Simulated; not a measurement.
Reactions of `CB([SiH3])CF`.

Computed with an electronic-structure code on PBE0-D4/def2-TZVP structures; ΔE is electronic, products minus reactants. CCSD(T)/CBS is the MP2 limit (def2-TZVPP, def2-QZVPP) plus CCSD(T) − MP2 in def2-TZVPP, frozen cores. DFT in def2-TZVPP. Elements past krypton have def2 core potentials. For Ge, Sn, Zr outer-core shells are correlated without core-valence functions, which leaves a few kJ/mol of doubt a bond. Scalar relativity is left out up to krypton. Each species was taken in one conformer, which may not be the lowest.

| reaction | PBE-D4 (kJ/mol) | CCSD(T)/CBS(def2) (kJ/mol) |
| --- | --- | --- |
| `CB([SiH3])CF` + `FBBCl` → `FBB[SiH3]` + `CB(Cl)CF` | -17 | -16 |
| `CB([SiH3])CF` + `C[NH][GeH3]` → `CNB(C)[SiH3]` + `F[CH2][GeH3]` | -121 | -115 |
| `CB([SiH3])CF` + `FC[SiH2]S` → `FC([SiH3])[SiH2]S` + `CBCF` | 4 | -3 |
| `CB([SiH3])CF` + `C=[N][Al]([SiH3])[SiH3]` → `C=NB(C)[SiH3]` + `F[CH2][Al]([SiH3])[SiH3]` | -21 | -6 |
| `CB([SiH3])CF` + `[OH][GeH2][OH]` → `[OH][GeH2][O][SiH3]` + `CBCF` | -94 | -119 |
| `CB([SiH3])CF` + `[NH2][Zr]([OH])([F])[F]` → `NB([SiH3])CF` + `[CH3][Zr]([OH])([F])[F]` | -40 | -39 |
| `CB([SiH3])CF` + `N[SiH2]CBCl` → `CB([SiH3])BCl` + `N[SiH2]CCF` | 68 | 70 |
| `CB([SiH3])CF` + `[SH][SnH2][Cl]` → `CB([SiH3])Cl` + `F[CH2][SnH2][SH]` | 31 | 33 |
| `CB([SiH3])CF` + `OC#[C][GeH3]` → `OB([SiH3])CF` + `CC#[C][GeH3]` | -188 | -206 |
| `CB([SiH3])CF` + `CO[SiH3]` → `CO[SiH2][SiH3]` + `CBCF` | -14 | -11 |

Largest T1 diagnostic: 0.017, for `[NH2][Zr]([OH])([F])[F]`.

Wall-clock times of runs on species here (6 to 15 atoms): PBE-D4/def2-TZVPP single point (29 runs), 0.7 to 4.9 s each on 2 to 4 threads; CCSD(T)/def2-TZVPP single point (29 runs), 3.7 s to 17 min each on 2 to 4 threads, plus one NVIDIA H100 GPU for one of the runs. They ran on various AMD EPYC, Arm Neoverse and Intel Xeon processors (where recorded). Some hosts and some GPUs were shared, and the program was a development build.
